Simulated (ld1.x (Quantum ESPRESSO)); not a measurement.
## Pseudopotential generation for tungsten (W): PAW, BLYP, scalar-relativistic.

tungsten (W), PAW, made with ld1.x (Quantum ESPRESSO) 7.5 (BLYP, scalar-relativistic). Core [Kr] 4d10 4f14, reference 5s2 5p6 5d4 6s1.75 6p0.25. Waves: 5s (bound): rcut 1.40, rcutus 1.90 bohr; 6s (bound): rcut 1.40, rcutus 1.90 bohr; 5p (bound): rcut 1.65, rcutus 1.95 bohr; 6p (bound): rcut 1.65, rcutus 1.95 bohr; 5d (bound): rcut 2.45, rcutus 3.10 bohr; 5d channel at 4.05 Ry: rcut 2.45, rcutus 3.10 bohr. Local part: all-electron potential smoothed inside 2.20 bohr (lloc = -1). Core correction: Bessel-smoothed model core inside 1.40 bohr. Augmentation charge: BG, radius 1.35 bohr.

All-electron outer shells of the reference configuration (BLYP, scalar-relativistic, ld1.x):

```tsv
shell	level (eV)	outermost node (bohr)	outermost maximum (bohr)
4d	-238.55	0.22	0.45
5s	-79.34	0.53	0.96
5p	-43.45	0.57	1.09
4f	-33.40	–	0.43
6s	-5.89	1.28	2.64
5d	-4.72	0.63	1.50
6p	-1.50	1.54	3.75
```

(1) Is the overlap operator S = 1 + Σ q|β⟩⟨β| positive definite (Bessel basis up to 400 Ry)?

## Answers

(1) No: its lowest eigenvalue is -24.918, in the s channel, so the generalised eigenproblem breaks down once the basis is large enough.

Test run stopped at test 1 of 7 (negative rho).

The ghost test of this file was not conclusive. Its overlap operator is not positive definite in a basis up to 400 Ry (lowest eigenvalue s -24.92), so the file is unfit for use: the generalised eigenproblem breaks down once the basis is large enough, and its test numbers describe a broken file.

Run time: the calculation behind this needed 2.2 s of wall time on one thread (processor not recorded).
